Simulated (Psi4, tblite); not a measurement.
Two rigid molecules brought together: C5H5N ··· H6Si2 (SMILES c1ccncc1 and [SiH3][SiH3]). Monomers: optimised at B3LYP-D3(BJ) (def2-TZVP), held rigid. Orientation: lowest of the rigid-body minima from ten starts at GFN2-xTB. R is the distance of the centres of mass, along which the second monomer moves.

- GFN2-xTB (tblite)
- SAPT0/jun-cc-pVDZ, frozen core (Psi4)

Interaction energies in kJ/mol:

```csv
R / Å,GFN2-xTB
3.62,8.89
3.82,-5.26
4.06,-11.86
4.25,-12.89
4.44,-12.31
4.68,-10.71
4.94,-8.69
5.23,-6.67
5.75,-4.05
6.47,-2.01
7.48,-0.80
8.72,-0.31
```

Question: Estimate the SAPT0/jun-cc-pVDZ values at these points.

Answer: 3.62: 24.40; 3.82: 4.96; 4.06: -6.99; 4.25: -11.01; 4.44: -12.22; 4.68: -11.60; 4.94: -9.82; 5.23: -7.61; 5.75: -4.49; 6.47: -2.12; 7.48: -0.84; 8.72: -0.32 (kJ/mol).
